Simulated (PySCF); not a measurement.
The scaffold acetyl-X carries different groups X. Gas-phase values, no solvent. One relaxed conformer stands for each flexible species; it need not be the lowest. Strings in code marks are SMILES.

The vertical ionisation energy (Delta-SCF) from two functionals at the same geometries (B3LYP-D3(BJ)/def2-TZVP), both in PySCF: PBE-D3(BJ)/def2-TZVP and TPSSh-D3(BJ)/def2-TZVP. Delta-SCF ions had no search for a lower state. 

| species | PBE-D3(BJ)/def2-TZVP (eV) | TPSSh-D3(BJ)/def2-TZVP (eV) |
|---|---|---|
| X = cyano (`O=C(C#N)C`) | 10.83 | 10.90 |
| X = formyl | 9.36 | 9.56 |
| X = silyl | 8.94 | 8.96 |
| X = vinyl | 9.34 | 9.31 |
| X = boryl (`C(=O)(C)B`) | 9.74 | 9.70 |
| X = methylamino (`CNC(C)=O` (C–N–C–O torsion 0°)) | 9.23 | 9.34 |

Over these rows, drawn at random from the members with no instability flagged (it was tested for open shells, ions and some series alone), PBE minus TPSSh-D3(BJ): mean -0.05 eV, from -0.19 eV to +0.05 eV.
